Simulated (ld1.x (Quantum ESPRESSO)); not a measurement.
How hard is this Rh (Z = 45) TM potential?

Rh (Z = 45), norm-conserving Troullier–Martins (Kleinman–Bylander form), made with ld1.x (Quantum ESPRESSO) 7.5 (PBE, scalar-relativistic). Core [Ar] 3d10, reference 4s2 4p6 4d8 5s1 5p0. Waves: 4p (bound): rc 1.30 bohr; 4d (bound): rc 1.65 bohr; 4s (bound): rc 1.05 bohr. Local part: the s channel. Core correction: none.

Occupied shells without a wave of their own: 5s. They enter only through the test configuration that unscreens the potential.

The pseudo-atom Hamiltonian at the reference potential is diagonalised in spherical Bessel functions j_l(qr) that vanish at 20 bohr, with q² up to the cutoff. All-electron valence levels (Ry): 4p -3.7058, 5p -0.0625, 4d -0.4366, 4s -6.0632, 5s -0.3160.

Question: How do the lowest levels (Ry) of each channel move with the cutoff, and are there ghosts?

Answer:

```csv
cutoff (Ry),p #1,p #2,d #1,s #1,s #2,s #3,f #1,f #2,Σ f·Δε (mRy)
8,-2.3724,-0.0245,0.0494,-4.9290,-0.2347,0.0176,0.1092,0.2331,14244.5
21,-3.6403,-0.0608,-0.2146,-5.3618,-0.2596,0.0146,0.1092,0.2331,3634.6
45,-3.6892,-0.0640,-0.4282,-5.9950,-0.3147,0.0088,0.1092,0.2331,311.3
90,-3.7048,-0.0641,-0.4365,-6.0395,-0.3196,0.0083,0.1092,0.2331,57.1
160,-3.7058,-0.0641,-0.4366,-6.0615,-0.3216,0.0081,0.1092,0.2331,3.9
300,-3.7059,-0.0641,-0.4366,-6.0633,-0.3217,0.0081,0.1092,0.2331,0.1
400,-3.7059,-0.0641,-0.4366,-6.0633,-0.3217,0.0081,0.1092,0.2331,0.0
```

Result: no extra level below or beside the all-electron valence levels (p, d, s, f tested); 10 mRy is reached at 120 Ry and 1 mRy at 230 Ry.

Timing: the run behind this took 3.2 s (wall time) on one thread (processor not recorded).
